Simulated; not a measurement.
C2H10Ga2O2, singlet, at a GFN2-xTB geometry (such geometries of metal compounds can be far from the true shape). Base run: R2SCAN/STO-3G.

Here is a job for the program.
Input:
```yaml
crystal:
  periodic: [false, false, false]
  atoms:
    - {symbol: Ga, position_ang: [1.46277704, -0.25689119, -0.02286225]}
    - {symbol: Ga, position_ang: [-1.46772919, 0.28640224, -0.20417473]}
    - {symbol: O, position_ang: [0.21763087, 1.25248104, 0.03527047]}
    - {symbol: C, position_ang: [0.45917358, 2.63707123, 0.27971933]}
    - {symbol: H, position_ang: [1.34972456, 2.74675217, 0.90595294]}
    - {symbol: H, position_ang: [0.61718755, 3.16656778, -0.66400551]}
    - {symbol: H, position_ang: [-0.40255524, 3.07195260, 0.79505032]}
    - {symbol: H, position_ang: [2.11469829, -0.48051900, 1.35995838]}
    - {symbol: H, position_ang: [2.22821843, -0.29267559, -1.36260812]}
    - {symbol: O, position_ang: [-0.23089643, -1.22988886, -0.15459538]}
    - {symbol: C, position_ang: [-0.49277585, -2.63188593, -0.12324978]}
    - {symbol: H, position_ang: [-1.47069655, -2.80969659, 0.33426539]}
    - {symbol: H, position_ang: [-0.49192127, -3.04031612, -1.13771159]}
    - {symbol: H, position_ang: [0.28025229, -3.13418361, 0.46610250]}
    - {symbol: H, position_ang: [-2.31657865, 0.34140993, 1.08565313]}
    - {symbol: H, position_ang: [-2.03024358, 0.49666626, -1.62596650]}
basis:
  gaussian:
    orbitals: STO-3G
hamiltonian:
  xc: r2scan
```

Variants of this job, named by their change:

```tsv
change	ΔE vs base (mEh)
base	0.000
lower_state_search = full	0.000
final_grid = 14, 28, 59	-0.020
forces = on	0.000
final_grid = 4, 8, 17	-11.752
final_grid = 10, 20, 41	-0.098
accuracy = high	0.006
final_grid = 6, 12, 29	2.700
nuclear_model = gaussian	9.957
point_charge = charge:1.0 position_ang:6.0098, 1.6669, -0.7359	-5.376
point_charge = charge:-1.0 position_ang:4.0898, 4.7711, -0.1876	-6.100
```
